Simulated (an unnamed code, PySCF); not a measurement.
System: C3H6O (charge 0, singlet). 
Geometry from a B3LYP-D3(BJ)/def2-TZVP (unnamed code) optimisation:
```xyz
10

C     -1.5238     0.0613     0.0765
C     -0.3288    -0.3284    -0.7795
C      1.0078    -0.0772    -0.1359
O      1.1675     0.3908     0.9614
H     -1.5255    -0.4909     1.0163
H     -1.4953     1.1225     0.3239
H     -2.4572    -0.1461    -0.4476
H     -0.3236     0.2053    -1.7384
H     -0.3534    -1.3908    -1.0534
H      1.8839    -0.3607    -0.7585
```

Dipole moments at this geometry, in debye (magnitudes).

```tsv
level	program	dipole (D)
SVWN5/def2-TZVPD	unnamed code	2.74
BLYP/def2-TZVPD	unnamed code	2.66
revPBE/def2-TZVPD	unnamed code	2.62
r2SCAN/def2-TZVPD	PySCF	2.73
B97M-V/def2-TZVPD	unnamed code	2.68
B3LYP/def2-TZVPD	unnamed code	2.77
PBE0/def2-TZVPD	unnamed code	2.77
BHLYP/def2-TZVPD	unnamed code	2.92
r2SCANh/def2-TZVPD	unnamed code	2.77
M06-2X/def2-TZVPD	PySCF	2.81
LC-wPBE/def2-TZVPD	unnamed code	2.85
wB97M-V/def2-TZVPD	unnamed code	2.78
wB97X-V/def2-TZVPD	unnamed code	(withheld)
CCSD(T)/aug-cc-pVDZ	unnamed code	(withheld)
```

**Question.** Complete the blanks.

**Answer.** 
- wB97X-V/def2-TZVPD, dipole (D): 2.81
- CCSD(T)/aug-cc-pVDZ, dipole (D): 2.63

Measured: 2.52 D (NIST CCCBDB, as tabulated in the package chemicals), a vibrational average, which may belong to another conformer or a mix. This is an older compilation, not checked against later work.
